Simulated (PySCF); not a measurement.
# Fm⁸⁴⁺: ionisation energy

Fm⁸⁴⁺ [Ne] 3s2 3p4 [3p1/2^2 3p3/2^2, M_J = 2] → Fm⁸⁵⁺ [Ne] 3s2 3p3 [3p1/2^2 3p3/2^1, M_J = 3/2], as a difference of total energies. All numbers are calculated (PySCF 2.14, the two-component X2C-1e Hamiltonian, in an even-tempered Gaussian basis (17 s from 36 bohr⁻², ratio 2.4; 15 p from 47 bohr⁻², ratio 2.4; 4 d from 160 bohr⁻², ratio 2.6; 4 f from 240 bohr⁻², ratio 2.6)). Correlated levels: 1s2 frozen; the 50 highest virtual spinors dropped. "Screened" scales the spin-orbit matrix elements by Boettger's factors to mimic the two-electron term; Breit and QED terms are absent.

```tsv
method	ionisation energy (eV)
GHF (spin-free)	12613.5
GMP2 (spin-free)	12615.1
GHF (screened spin-orbit)	12225.8
GMP2 (screened spin-orbit)	12226.7
```

Breit and QED terms and the two-electron picture change are absent.

The spin-free rows relax to the high-spin LS determinant and lack the spin-orbit shift.

The labels give the starting determinants; with spin-orbit coupling the two ends relaxed to ⟨J²⟩ = 6.00, ⟨L²⟩ = 3.46, ⟨S²⟩ = 1.50 and ⟨J²⟩ = 3.75, ⟨L²⟩ = 2.75, ⟨S²⟩ = 1.54.

For comparison: 12220 ± 200 eV (theoretical estimate listed by NIST; NIST Atomic Spectra Database, ionization energies).
